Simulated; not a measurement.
Reactions of `[SiH3][SiH]1CC1`.

Computed with an electronic-structure code on PBE0-D4/def2-TZVP structures; ΔE is electronic, products minus reactants. CCSD(T)/CBS adds triple-zeta CCSD(T) − MP2 to the extrapolated MP2 energy (def2 sets, frozen cores). This one scheme is used for every species. Functionals use def2-TZVPP. def2 core potentials past Kr. For Sn outer-core shells are correlated without core-valence functions, which leaves a few kJ/mol of doubt a bond. One conformer a species, not always the lowest. Close contacts that the SMILES don't draw, and that count in the energies: Cl···Al 2.50 Å in `[SiH3][CH2][AlH][SiH2]Cl`.

```csv
reaction,ωB97X-V (kJ/mol),r2SCAN-D4 (kJ/mol),PBE0-D4 (kJ/mol)
`[SiH3][SiH]1CC1` + `C[SiH2]S[SiH](Cl)Cl` → `Cl[SiH2][SiH]1CC1` + `C[SiH2]S[SiH2]Cl`,12,13,13
`[SiH3][SiH]1CC1` + `P[SiH]1CS1` → `P[SiH]1CC1` + `[SiH3][SiH]1CS1`,1,2,1
`[SiH3][SiH]1CC1` → `C=C([SiH3])[SiH3]`,-17,-8,-1
`[SiH3][SiH]1CC1` + `NC[SiH2]Cl` → `NC[SiH3]` + `Cl[SiH2][SiH]1CC1`,12,12,12
`[SiH3][SiH]1CC1` + `[CH3][SnH2][Cl]` → `[CH3][SnH]([SiH3])[Cl]` + `C1C[SiH2]1`,-18,-16,-16
`[SiH3][SiH]1CC1` + CH₃SH → `CS[SiH]1CC1` + SiH₄,-48,-48,-43
`[SiH3][SiH]1CC1` → `[SiH3]/C=C/[SiH3]`,-12,-4,4
`[SiH3][SiH]1CC1` + `[CH3][AlH][SiH2]Cl` → `[SiH3][CH2][AlH][SiH2]Cl` + `C1C[SiH2]1`,4,3,8
`[SiH3][SiH]1CC1` + `OP[SiH3]` → `O[Si]1([SiH3])CC1` + `[SiH3]P`,-107,-108,-105
`[SiH3][SiH]1CC1` → `C1[SiH2]C[SiH2]1`,-128,-122,-122
```

(1) Give the CCSD(T)/CBS values in the same order. (Best estimate.)

Largest T1 diagnostic: 0.013, for `P[SiH]1CS1`.

## Answers

(1) The calculation gave: 11, 1, -28, 11, -22, -49, -23, 2, -109, -130 kJ/mol.

Wall times of runs on species here (5 to 13 atoms): PBE0-D4/def2-TZVPP single point (23 runs), 0.35 to 9.6 s each on 2 to 4 threads, plus one NVIDIA H100 GPU for one of the runs; PBE0-D4/def2-TZVP vibrational analysis (16 runs), 7.5 s to 5.8 min each on 2 to 4 threads, plus one NVIDIA H100 GPU for one of the runs. They ran on various AMD EPYC, Arm Neoverse and Intel Xeon processors (where recorded). Some hosts and some GPUs were shared, and the program was a development build.
